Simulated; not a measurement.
Ideal-gas functions of `Cl[SiH2][GeH3]` at 600 K and 1 bar, from a frequency run at PBE0-D4/def2-TZVP.

Molar mass 141.19 g/mol, point group Cs (symmetry number 1), electronic degeneracy 1, moments of inertia 50.185, 347.531, 385.513 u Å². Harmonic wavenumbers (cm⁻¹, unscaled): 90, 108, 344, 348, 462, 549, 558, 698, 768, 830, 878, 883, 938, 2145, 2158, 2163, 2227, 2239.

Use S(trans) = R[1.5 ln M + 2.5 ln T − 1.1517]; rotational temperatures θ = 24.2544 K / I; S(rot) = R[ln(√π/σ · √(T³/θAθBθC)) + 1.5]; for each mode x = 1.438777 ν̃/T, S = R[x/(eˣ − 1) − ln(1 − e⁻ˣ)] and H = RT x/(eˣ − 1); 1 cm⁻¹ = 0.0119627 kJ/mol; R = 8.31446 J/(mol·K).

Problem. By hand: the entropy, in J/(mol·K).

Solution. Translation 185.1. Rotation: θ = 0.4833, 0.0698, 0.0629 K, giving 122.6. Vibration, mode by mode: 21.08, 19.57, 10.15, 10.06, 7.88, 6.60, 6.49, 4.94, 4.32, 3.84, 3.51, 3.47, 3.13, 0.30, 0.29, 0.29, 0.25, 0.25, in all 106.4. Electronic 0.0. Sum 414.1 J/(mol·K).

Problem. By hand: H − E and G − E in kJ/mol, counted from the electronic energy.

Solution. Zero-point energy ½ × 18386 × 0.0119627 = 110.0; thermal vibration 32.9; translation, rotation and pV give 4 RT = 20.0. H − E = 162.9 kJ/mol, and G − E = 162.9 − 600 × 414.1/1000 = -85.6 kJ/mol.

Vibration gives 26 % of the entropy, 40.6 J/(mol·K) of it from the modes under 150 cm⁻¹: soft modes count most, and the harmonic formula is weakest for them.

Wall times of runs on this molecule (8 atoms): PBE0-D4/def2-TZVP relaxation, 25 s; PBE0-D4/def2-TZVP vibrational analysis, 2.7 min. They ran on 2 threads (processor not recorded). The program was a development build.
